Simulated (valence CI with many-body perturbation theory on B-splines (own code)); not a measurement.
## E1 line list for Rg98+

Method: configuration interaction combined with many-body perturbation theory (CI+MBPT): three valence electrons over a frozen Dirac-Fock core [Ne], a basis of 11 s, 11 p, 10 d, 8 f, 5 g, 2 h functions for each j, with the one-electron correlation potential Σ1, the two-electron term Σ2, the three-electron term Σ3, Breit, model QED; selected CI, second order for the rest, scaled by the run's own slope (own B-spline code, finite nucleus).

No measured spectrum was set against this ion. As an estimate, large intervals hold to a few tenths of a per cent, small ones and those within an open d or f shell to about a per cent. The start configuration was taken from a lighter ion of the sequence.

Lines 1 to 50 of 570 in falling wavelength, among levels below 91232 × 10³ cm⁻¹, chosen from the strongest by gf and those to the six lowest levels. Wavelengths and rates use the calculated energies. Electric multipoles are in the length gauge, E1 and E2 with the static RPA response of the core. Weak lines are less certain than strong ones. Lines between different terms over intervals too small for the method are left out, as are lines whose strength nearly cancels. The highest levels of a list are the least certain.

Levels are named by their leading jj configuration (3d3/2^4 stands for four electrons in 3d with j = 3/2), which in mixed levels can hold well under half, so a name can repeat and another be missing. Letters in brackets count levels of one name in rising energy.

```
λ vac (Å)                          Upper                       Lower   A (s⁻¹)  S (a.u.) with core polarisation  S without
    73.57         (3s 3p1/2 4f7/2) J=5/2      (3s 3p1/2 4d5/2) J=3/2  2.98e+10                         3.51e-02   3.51e-02
    70.22             (3s^2 4f7/2) J=7/2          (3s^2 4d5/2) J=5/2  5.17e+10                         7.07e-02   7.08e-02
    69.47         (3s 3p1/2 4f7/2) J=9/2      (3s 3p1/2 4d5/2) J=7/2  6.68e+10                         1.10e-01   1.11e-01
    68.92     (3s 3p1/2 4f7/2) J=7/2 [a]  (3s 3p1/2 4d5/2) J=5/2 [a]  6.47e+10                         8.36e-02   8.36e-02
    68.06     (3s 3p1/2 4f7/2) J=7/2 [b]  (3s 3p1/2 4d5/2) J=5/2 [b]  6.24e+10                         7.76e-02   7.77e-02
    46.33     (3s 3p1/2 3p3/2) J=3/2 [a]          (3s^2 3p3/2) J=3/2  3.91e+09                         7.68e-04   7.77e-04
    43.15         (3s 3p1/2 4f5/2) J=7/2          (3s^2 4f5/2) J=5/2  1.79e+11                         5.68e-02   5.71e-02
    42.27     (3s 3p1/2 3d3/2) J=3/2 [a]  (3s 3p1/2 3p3/2) J=3/2 [b]  3.11e+09                         4.64e-04   4.68e-04
    41.82         (3s 3p1/2 4d5/2) J=7/2          (3s^2 4d5/2) J=5/2  1.55e+11                         4.46e-02   4.49e-02
    41.62          (3p1/2^2 4f5/2) J=5/2       (3p1/2^2 4d3/2) J=3/2  3.23e+11                         6.88e-02   6.90e-02
    41.39         (3s 3p1/2 3p3/2) J=5/2          (3s^2 3p3/2) J=3/2  4.04e+10                         8.48e-03   8.58e-03
    40.71     (3s 3p1/2 4f5/2) J=5/2 [a]  (3s 3p1/2 4d3/2) J=3/2 [a]  2.86e+11                         5.72e-02   5.72e-02
    40.38          (3p1/2 3d5/2^2) J=9/2          (3s 3d5/2^2) J=7/2  7.03e+10                         2.29e-02   2.31e-02
    40.18     (3s 3p1/2 4f5/2) J=5/2 [b]  (3s 3p1/2 4d3/2) J=3/2 [b]  2.51e+11                         4.83e-02   4.83e-02
    39.92         (3s 3p1/2 4f5/2) J=7/2      (3s 3p1/2 4d3/2) J=5/2  1.30e+11                         3.26e-02   3.25e-02
    39.34             (3s^2 4f5/2) J=5/2          (3s^2 4d3/2) J=3/2  3.72e+11                         6.70e-02   6.72e-02
    39.13     (3s 3p1/2 3d3/2) J=3/2 [a]      (3s 3p1/2 3p3/2) J=5/2  3.80e+09                         4.49e-04   4.55e-04
    38.94     (3s 3p1/2 4f5/2) J=5/2 [b]      (3s 3p1/2 4d3/2) J=5/2  1.00e+11                         1.75e-02   1.76e-02
    38.38     (3s 3p1/2 3p3/2) J=3/2 [b]          (3s^2 3p3/2) J=3/2  6.55e+10                         7.31e-03   7.39e-03
    38.09             (3s 3p1/2^2) J=1/2          (3s^2 3p1/2) J=1/2  1.04e+11                         5.69e-03   5.76e-03
    37.86          (3p1/2^2 4d5/2) J=5/2      (3s 3p1/2 4d5/2) J=3/2  4.11e+11                         6.60e-02   6.63e-02
    37.75         (3s 3p1/2 3d3/2) J=5/2  (3s 3p1/2 3p3/2) J=3/2 [b]  2.96e+10                         4.71e-03   4.77e-03
    37.29          (3p1/2^2 3p3/2) J=3/2  (3s 3p1/2 3p3/2) J=3/2 [b]  9.33e+10                         9.55e-03   9.66e-03
    36.59          (3p1/2 3d5/2^2) J=7/2          (3s 3d5/2^2) J=9/2  9.77e+10                         1.89e-02   1.91e-02
    36.48  (3p1/2 3d3/2 3d5/2) J=7/2 [b]      (3s 3d3/2 3d5/2) J=9/2  8.76e+10                         1.68e-02   1.70e-02
    36.22          (3p1/2^2 4f5/2) J=5/2      (3s 3p1/2 4f5/2) J=7/2  1.36e+11                         1.91e-02   1.93e-02
    36.15          (3p1/2^2 4d5/2) J=5/2      (3s 3p1/2 4d5/2) J=7/2  1.35e+11                         1.89e-02   1.91e-02
    36.13          (3p1/2^2 4d3/2) J=3/2      (3s 3p1/2 4d3/2) J=1/2  1.92e+11                         1.79e-02   1.80e-02
    35.55     (3s 3p1/2 3d3/2) J=3/2 [a]  (3s 3p1/2 3p3/2) J=3/2 [a]  2.33e+10                         2.07e-03   2.09e-03
    35.35         (3s 3p1/2 3p3/2) J=1/2          (3s^2 3p3/2) J=3/2  7.51e+10                         3.27e-03   3.31e-03
    35.23         (3s 3p1/2 3d3/2) J=5/2      (3s 3p1/2 3p3/2) J=5/2  2.17e+10                         2.82e-03   2.84e-03
    34.83  (3p1/2 3p3/2 3d5/2) J=7/2 [a]      (3s 3p3/2 3d5/2) J=9/2  1.14e+11                         1.90e-02   1.92e-02
    34.83          (3p1/2^2 3p3/2) J=3/2      (3s 3p1/2 3p3/2) J=5/2  1.38e+11                         1.15e-02   1.16e-02
    34.56          (3p1/2^2 3d5/2) J=5/2      (3s 3p1/2 3d5/2) J=7/2  1.53e+11                         1.87e-02   1.89e-02
    34.35      (3p1/2 3p3/2 3d5/2) J=9/2      (3s 3p3/2 3d5/2) J=9/2  7.97e+10                         1.59e-02   1.61e-02
    34.10     (3s 3p1/2 4d5/2) J=5/2 [b]  (3s 3p1/2 4p3/2) J=3/2 [b]  6.86e+11                         8.06e-02   8.07e-02
    33.91     (3s 3p1/2 4d5/2) J=5/2 [a]  (3s 3p1/2 4p3/2) J=3/2 [a]  8.26e+11                         9.54e-02   9.56e-02
    33.57             (3s^2 4d5/2) J=5/2          (3s^2 4p3/2) J=3/2  9.31e+11                         1.04e-01   1.04e-01
    33.45         (3s 3p1/2 4d5/2) J=7/2      (3s 3p1/2 4p3/2) J=5/2  6.74e+11                         9.96e-02   9.96e-02
    33.31     (3s 3p1/2 4d5/2) J=5/2 [b]      (3s 3p1/2 4p3/2) J=5/2  1.90e+11                         2.08e-02   2.09e-02
    33.04         (3s 3p1/2 4d5/2) J=3/2      (3s 3p1/2 4p3/2) J=1/2  7.29e+11                         5.19e-02   5.21e-02
    32.84         (3s 3p1/2 4d5/2) J=3/2  (3s 3p1/2 4p3/2) J=3/2 [b]  3.41e+11                         2.39e-02   2.40e-02
    32.76          (3p1/2^2 4d5/2) J=5/2       (3p1/2^2 4p3/2) J=3/2  4.29e+11                         4.46e-02   4.46e-02
    32.56         (3s 3p1/2 3d3/2) J=1/2  (3s 3p1/2 3p3/2) J=3/2 [b]  6.21e+09                         2.12e-04   2.15e-04
    31.96          (3p1/2^2 3p3/2) J=3/2  (3s 3p1/2 3p3/2) J=3/2 [a]  2.11e+10                         1.36e-03   1.38e-03
    30.48     (3s 3p1/2 3d3/2) J=3/2 [b]  (3s 3p1/2 3p3/2) J=3/2 [b]  1.83e+09                         1.02e-04   1.03e-04
    28.81     (3s 3p1/2 3d3/2) J=3/2 [b]      (3s 3p1/2 3p3/2) J=5/2  3.59e+10                         1.70e-03   1.72e-03
    28.42         (3s 3p1/2 3d3/2) J=1/2  (3s 3p1/2 3p3/2) J=3/2 [a]  1.37e+10                         3.10e-04   3.13e-04
    15.11          (3p1/2 3d5/2^2) J=9/2  (3s 3d3/2 3d5/2) J=7/2 [b]  5.45e+11                         9.29e-03   9.36e-03
    15.09      (3p3/2 3d5/2^2) J=5/2 [a]       (3p3/2^2 3d5/2) J=3/2  8.21e+11                         8.35e-03   8.41e-03
```

Cost: the calculation behind this took 76 s of wall time on one thread of Arm Neoverse V1. The host was shared with other jobs, which can slow a run.
